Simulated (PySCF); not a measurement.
Compound: InEt2(CCH), C6H11In.
Cartesian coordinates in Å at the PBE0-D3(BJ)/def2-SVP level; atoms count from 1:
```
atom  x, y, z in Å
In1    0.168    0.199   -0.061
C2     2.200   -0.129    0.631
C3     2.368   -1.411    1.437
H4     2.538    0.755    1.194
H5     2.819   -0.160   -0.284
H6     3.424   -1.595    1.700
H7     1.804   -1.381    2.383
H8     2.010   -2.293    0.882
C9    -0.982    1.994   -0.470
C10   -2.342    1.728   -1.102
H11   -0.361    2.649   -1.105
H12   -1.084    2.524    0.493
H13   -2.908    2.661   -1.266
H14   -2.251    1.228   -2.079
H15   -2.966    1.073   -0.474
C16   -0.903   -1.615   -0.407
C17   -1.524   -2.649   -0.609
H18   -2.067   -3.561   -0.786
```

Computed, not measured: PBE0-D3(BJ)/def2-SVP geometry optimisation, gas phase, def2 core potentials past Kr in PySCF 2.14.0.

Masses are those of the commonest isotopes; rigid-rotor values at the optimised geometry. The values belong to one conformer.

What are A, B and C (cm⁻¹)?

Ia = 238.58, Ib = 422.88, Ic = 641.47 u·Å²; 505379 MHz·u·Å²/I gives 2118, 1195 and 787.8 MHz, that is A = 0.07066, B = 0.03986, C = 0.02628 cm⁻¹.

What kind of rotor is it?

An asymmetric top: κ = (2 × 1195 − 2118 − 787.8)/(2118 − 787.8) = -0.39.

Is it planar, by Δ = Ic − Ia − Ib?

Not planar: Δ = Ic − Ia − Ib = -19.99 u·Å². For a rigid frame Δ = −2 Σ m c², so Σ m c² = 10.00 u·Å² lies off the ab plane: 7.18 from hydrogen and 2.82 from heavier atoms. The atom farthest from that plane is 1.44 Å away.

Predict some low-J microwave lines.

The dipole components are |μa| = 0.02 D, |μb| = 1.29 D, |μc| = 0.04 D. The squared components, which scale the intensities, stand as 0.00 : 1.00 : 0.00 (a : b : c). Some lines, for components of 0.1 D or more:

```tsv
type	branch	J(Ka,Kc)	MHz	lower level (cm⁻¹)
b	Q	1(1,0) ← 1(0,1)	1330	0.066
b	Q	2(1,1) ← 2(0,2)	1845	0.195
b	Q	2(2,0) ← 2(1,1)	2877	0.256
b	R	1(1,1) ← 0(0,0)	2906	0.000
b	R	2(0,2) ← 1(1,1)	2935	0.097
b	Q	2(2,1) ← 2(1,2)	3991	0.216
b	R	2(1,2) ← 1(0,1)	4482	0.066
b	R	2(2,1) ← 1(1,0)	7143	0.111
b	R	2(2,0) ← 1(1,1)	7658	0.097
```

PBE0-D3(BJ)/def2-SVP frequencies: not computed here. No vibrational averaging or centrifugal distortion is included, and the geometry carries the error of its method. A rigid rotor knows nothing of internal rotation, which can split or shift real lines.

Timing: the PBE0-D3(BJ)/def2-SVP geometry optimisation behind this (18 atoms in its input) took 2.2 min (wall time) on one thread of Arm Neoverse V1, with a peak memory of 0.64 GiB. The host was shared, so the time is rough.
